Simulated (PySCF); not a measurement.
Compounds:
1. SMILES C#C[C@@]12CC=C[C@@H]1[C@H]2OC=O, C₉H₈O₂
2. `InChI=1S/C7H9O3P/c1-6(2)11(8,9)7-3-4-10-5-7/h3-5H,1H2,2H3,(H,8,9)`
3. `C=P(C)(C)C`, C₄H₁₁P
4. `C1CCC1`, C₄H₈
5. SMILES C(F)/C=C\C(Cl)Cl, C₄H₅Cl₂F
6. `Cc1c(C(OC)=O)cpcp1`, C₇H₈O₂P₂
7. `COC(=O)c1cpc(C)pc1`, C₇H₈O₂P₂

A single conformation, isolated molecule, equivalent nuclei averaged, non-relativistic Hamiltonian. Structure optimised with GFN2-xTB; σ from GIAO-PBE0/pcSseg-1; PySCF 2.14.

Referencing at the same level of theory: $^{1}$H (σref 31.72), $^{13}$C (σref 186.93) vs TMS. Shifts are as computed. Against solution values, carbons near 30 ppm lie about +3 ppm off and those near 130 ppm about +5 ppm; carbons on Cl a further +6 ppm. Of 1211 compounds with measured shifts, 218 miss one by over three times the rms of a fit or turn the order of signals round; such compounds aren't used in these exercises. Carbons bonded to Cl come out too deshielded. OH and NH positions are gas-phase values without hydrogen bonding to other molecules.

**Question.** Which show a $^{1}$H signal below 0.7 ppm from a carbon-bound hydrogen?

**Answer.** 3 (-0.23: hydrogen on a carbon double-bonded to a heavier main-group atom).

**Question.** Which show a $^{13}$C signal below 10 ppm?

**Answer.** 3 (-0.1: carbon double-bonded to a heavier main-group atom).

**Question.** Which show a $^{13}$C signal above 185 ppm?

**Answer.** 6 (198.8: aromatic CH); 7 (226.2: substituted aromatic carbon).

**Question.** Which give exactly 6 $^{13}$C signals?

**Answer.** 7 (δ 226.2, 172.7, 165.4, 133.7, 54.9, 31.6).

Cost: 7 timed runs behind this (PBE0/pcSseg-1 NMR shielding; inputs of 12 to 20 atoms) needed 4.5 to 82 s of wall time each (median 47 s), on one thread of Arm Neoverse V1 or Arm Neoverse V2 (where recorded). Some hosts were shared with other jobs, which can slow a run.
